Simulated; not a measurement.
`[F][Ga-]1([Cl])[O]C=CC=[O+]1` + H₂S → `[F][Ga]([SH])[Cl]` + `O=C/C=C\O` at 600 K and 1 bar (ligand exchange at a Ga–O bond).

Calculated with an electronic-structure code (gas phase, PBE0-D4/def2-TZVP geometries, no zero-point term in ΔE). CBS: MP2 limit from def2 TZ/QZ plus the TZ coupled-cluster correction, frozen cores. This one scheme is used for every species. For Ga outer-core shells are correlated without core-valence functions, which leaves a few kJ/mol of doubt a bond. Scalar relativity is left out up to krypton. One conformer a species, not always the lowest.

```csv
species,CCSD(T)/CBS energy (Eh),H − E (kJ/mol),S (J/(mol·K))
`[F][Ga-]1([Cl])[O]C=CC=[O+]1`,-2749.96297,236.6,506.6
H₂S,-398.97279,60.8,230.9
`[F][Ga]([SH])[Cl]`,-2882.02312,79.6,402.0
`O=C/C=C\O`,-266.88308,222.3,356.1
```

H − E and S are ideal-gas, rigid-rotor, harmonic terms from PBE0-D4/def2-TZVP, for one conformer and one mirror image of each species. 1 Eh = 2625.50 kJ/mol, R = 8.31446 J/(mol·K).

Task: By hand: ΔE, ΔH, ΔS and ΔG.

Result: ΔE = (-2882.02312) + (-266.88308) − (-2749.96297) − (-398.97279) = 0.02956 Eh = 77.6 kJ/mol. Δ(H − E) = 79.6 + 222.3 − 236.6 − 60.8 = 4.5, so ΔH = 82.1 kJ/mol. ΔS = 402.0 + 356.1 − 506.6 − 230.9 = 20.6 J/(mol·K). ΔG = 82.1 − 600 × (20.6)/1000 = 69.7 kJ/mol.

Task: By hand: the equilibrium constant, and the temperature at which ΔG would vanish if ΔH and ΔS stayed fixed.

Result: log₁₀ K = −ΔG/(RT ln 10) = -6.1. ΔG = 0 at ΔH/ΔS = 3985 K, far beyond where these terms or the molecules hold.

ΔH outweighs TΔS. A doubt of 5 kJ/mol in ΔE shifts log₁₀ K by 0.4 here. Other conformers and mirror images would add mixing entropy, several J/(mol·K) or more a flexible species. Modes under 60 cm⁻¹, often nearly free rotors, make the harmonic entropy too high. These are equilibria of isolated gas molecules and say nothing of rates. Largest T1 diagnostic: 0.018 (customary marks: 0.02 for closed shells, 0.045 for open ones).

Wall times of runs on species here (3 to 11 atoms): PBE0-D4/def2-TZVP relaxation (4 runs), 0.6 to 40 s each on 2 threads, plus one NVIDIA H100 GPU for one of the runs; PBE0-D4/def2-TZVP vibrational analysis (4 runs), 2.9 s to 4.3 min each on 2 threads, plus one NVIDIA H100 GPU for one of the runs. The processor was AMD EPYC 7R13 (where recorded). Some hosts and some GPUs were shared, and the program was a development build.
